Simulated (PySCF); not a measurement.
## Mayer bond orders and bond lengths

Species: C7H7N3.
Atom-mapped SMILES: `[CH3:1][c:2]1[cH:3][cH:4][c:5]2[n:6][nH:7][n:8][c:9]2[cH:10]1` (hydrogens: H11, H12, H13 on C1; H14 on C3; H15 on C4; H16 on N7; H17 on C10)

Structure used (GFN2-xTB), in Å, numbered top down from 1:
```xyz
17
C7H7N3 angstrom
C     -2.6413    0.5015   -0.2520
C     -1.1937    0.1625   -0.0639
C     -0.8648   -0.9317    0.7768
C      0.4213   -1.3235    1.0165
C      1.4407   -0.5941    0.3897
N      2.7767   -0.7143    0.4120
N      3.1857    0.2510   -0.3688
N      2.2781    1.0149   -0.9199
C      1.1211    0.5123   -0.4618
C     -0.2100    0.8877   -0.6846
H     -3.0979    0.7527    0.7047
H     -2.7591    1.3454   -0.9260
H     -3.1799   -0.3516   -0.6629
H     -1.6788   -1.4705    1.2409
H      0.6603   -2.1570    1.6572
H      4.1702    0.4024   -0.5414
H     -0.4356    1.7245   -1.3266
```

Bond orders from the PBE0/pcSseg-1 density (PySCF). Geometry: GFN2-xTB; no solvent, vibrations or thermal averaging.

Q: Where do the orders between heavy atoms depart from those drawn in the SMILES?

A: The largest departure is 0.319, at C9–C5 (drawn aromatic, 1.181), counting aromatic bonds as 1.5. The bonds drawn aromatic range from 1.18 to 1.59.

Q: Give the Mayer order of every bond between heavy atoms, beside its length.

A: 
| bond | drawn as | length (Å) | Mayer order |
| --- | --- | --- | --- |
| C1–C2 | single | 1.499 | 1.069 |
| C2–C3 | aromatic | 1.418 | 1.262 |
| C3–C4 | aromatic | 1.366 | 1.591 |
| C4–C5 | aromatic | 1.401 | 1.266 |
| C5–N6 | aromatic | 1.342 | 1.367 |
| N6–N7 | aromatic | 1.307 | 1.298 |
| N7–N8 | aromatic | 1.308 | 1.291 |
| N8–C9 | aromatic | 1.342 | 1.367 |
| C9–C10 | aromatic | 1.401 | 1.267 |
| C10–C2 | aromatic | 1.371 | 1.537 |
| C9–C5 | aromatic | 1.432 | 1.181 |

By pair of heavy elements: C–C: lowest C1–C2 (1.069, 1.499 Å), highest C3–C4 (1.591, 1.366 Å). C–N: all 2 within 0.02 of one another (1.367 to 1.367). N–N: all 2 within 0.02 of one another (1.291 to 1.298).

Q: And the bonds to hydrogen?

A: C–H: 0.94 to 0.97 (6 bonds); H–N: 0.93 (1 bond).

Q: Sum the orders of all bonds at each heavy atom with more than one neighbour and set the sums beside the valence in the SMILES.

A: C1 3.927 (drawn 4), C2 3.868 (drawn 4), C3 3.820 (drawn 4), C4 3.799 (drawn 4), C5 3.814 (drawn 4), N6 2.665 (drawn 3), N7 3.521 (drawn 3), N8 2.658 (drawn 3), C9 3.815 (drawn 4), C10 3.748 (drawn 4). Orders between atoms that aren't bonded are not in these sums.

Mayer orders depend on the basis set.

Time and hardware: the PBE0/pcSseg-1 NMR shielding run behind this (17 atoms in its input) took 1.8 min (wall time) on one thread (processor not recorded).
